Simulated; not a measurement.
Sb3+, configuration [Kr] 4d9.75 5s2 5d0.25 (fractional occupations, a model configuration).

All-electron calculation, scalar-relativistic Kohn-Sham, SOGGA, spin-polarised, spherical densities, finite nucleus; open shells are filled with parallel spins first (spin-orbit coupling, left out, can overturn this in heavy ions); Fermi nuclear charge, rms radius 4.6802 fm. Program: a radial shooting solver on a logarithmic mesh with Libxc functionals.

Energy parts (eV):
part                       energy
total                 -176216.905
kinetic                184291.256
electron-nucleus      -424747.321
Hartree                 68754.134
exchange-correlation    -4514.974

Orbitals (lengths in bohr, moments of r in powers of bohr; r(max) is where P^2 peaks):
orbital,occ.,eigenvalue (eV),<r^4>,r(max)
1s up,1,-30320.83,3.129e-06,0.01836
1s down,1,-30320.83,3.129e-06,0.01836
2s up,1,-4641.961,0.0005405,0.1037
2s down,1,-4641.883,0.0005405,0.1037
2p up,3,-4171.595,0.0003892,0.08306
2p down,3,-4171.534,0.0003892,0.08306
3s up,1,-935.9943,0.02382,0.3001
3s down,1,-935.9513,0.02382,0.3001
3p up,3,-782.6420,0.02513,0.2935
3p down,3,-782.5938,0.02512,0.2935
3d up,5,-548.4001,0.02252,0.2442
3d down,5,-548.3297,0.02251,0.2442
4s up,1,-180.8425,0.7363,0.7222
4s down,1,-180.5975,0.7364,0.7222
4p up,3,-133.7654,1.043,0.7617
4p down,3,-133.5209,1.043,0.7616
4d up,5,-65.1636,2.526,0.8442
4d down,4.75,-64.9274,2.526,0.8442
5s up,1,-40.1533,29.25,1.795
5s down,1,-39.9006,29.01,1.793
5d up,0.25,-17.1125,220.4,2.879
5d down,0,-16.7020,208.2,2.874

The highest occupied level is 5d up at -17.112 eV. The electron density at the nucleus is 2.148e+05 e/bohr^3 (large components only). The density falls to 0.001 e/bohr^3 at r = 3.63 bohr.

The calculation behind this took 0.3 s (wall time) on one thread (processor not recorded).
